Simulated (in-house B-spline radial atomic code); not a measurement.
## Solving the quasi-particle equation for 6d of Cn

Configuration [Rn] 5f14 6d10 7s2, start HSE06; correlation leaves out the 5 deepest shells. Computed with an all-electron radial atomic-structure program (B-spline basis): all electrons, scalar-relativistic (spin-free one-electron X2C), finite nucleus, each spin shell either full or empty, empty states to l = 9 with an (l + 1/2)⁻⁴ tail; G0W0 by contour deformation at full frequency.

At the mean-field level ε = -9.161 eV the matrix elements are Σx = -30.169 eV, v_xc = -25.901 eV and Σc(ε) = -0.29 eV, and the slope of the correlation self-energy is dΣc/dω = -0.1138. The quasi-particle energy solves E = ε + Σx − v_xc + Σc(E).

Question: What does the linearised equation give?

Answer: Z = 1/(1 − dΣc/dω) = 1/1.1138 = 0.8978. The first-order shift is Σx − v_xc + Σc(ε) = -30.169 − (-25.901) + (-0.29) = -4.558 eV, so E ≈ ε + Z × shift = -9.161 + 0.8978 × (-4.558) = -13.253 eV.

Question: How does that compare with the full solution and with static screening?

Answer: Solving the equation at full frequency dependence gives E = -13.174 eV, where Σc = 0.255 eV and the weight is 0.859; the linearised value is off by 79 meV. Leaving Z out would give -13.719 eV. Static COHSEX puts -3.154 eV in place of Σc and gives -16.583 eV, 3.41 eV deeper.

Run time: the calculation behind this took 35 s on one thread of Arm Neoverse N1. The host was shared, so the time is rough.
